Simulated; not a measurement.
```yaml
crystal:
  periodic: [false, false, false]
  atoms:
    - {symbol: Si, position_ang: [-0.005193, 0.004507, 0.874978]}
    - {symbol: Br, position_ang: [2.122611, -0.032275, -0.278946]}
    - {symbol: Br, position_ang: [-1.031934, 1.850670, -0.307358]}
    - {symbol: Br, position_ang: [-1.085484, -1.822902, -0.288675]}
basis:
  gaussian: {orbitals: aug-cc-pVDZ}
total_charge: -1
hamiltonian: {xc: {name: B3LYP-D3}}
accuracy: high
scf: {lower_state_search: light}
```

```sh
$ dft run in.yaml --threads 4 --pin off --events-out ev --progress --plain --max-ram 3916MiB
```

Shortened log:

```
Error: YAML parse error: error: line 11 column 19: hamiltonian.xc: no functional is named "B3LYP-D3"; the names, which are not case-sensitive, are SVWN5, SPW92, PBE, PBE0, PBEsol, revPBE, revPBE0, RPBE, rPW86-PBE, HSE06, wPBEh, LC-wPBE, HISS, HF, BLYP, B3LYP, B3LYP5, BHLYP, CAM-B3LYP, r2SCAN, r2SCANh, r2SCAN0, r2SCAN50, B97, wB97, wB97X, wB97X-V, B97M-V, wB97M-V, B2PLYP, B2GP-PLYP, PBE0-DH, PBE-QIDH
  --> <input>:11:19
   |
 9 |   gaussian: {orbitals: aug-cc-pVDZ}
10 | total_charge: -1
11 | hamiltonian: {xc: {name: B3LYP-D3}}
   |                   ^ hamiltonian.xc: no functional is named "B3LYP-D3"; the names, which are not case-sensitive, are SVWN5, SPW92, PBE, PBE0, PBEsol, revPBE, revPBE0, RPBE, rPW86-PBE, HSE06, wPBEh, LC-wPBE, HISS, HF, BLYP, B3LYP, B3LYP5, BHLYP, CAM-B3LYP, r2SCAN, r2SCANh, r2SCAN0, r2SCAN50, B97, wB97, wB97X, wB97X-V, B97M-V, wB97M-V, B2PLYP, B2GP-PLYP, PBE0-DH, PBE-QIDH
12 | accuracy: high
13 | scf: {lower_state_search: light}
   |
```

In this input the method's name isn't one that the program takes here. The program refused the input.

Run time: the run behind this (4 atoms in its input) lasted 0.05 s of wall time on 4 threads of Arm Neoverse V1. The host was shared with other jobs. The program was a development build.
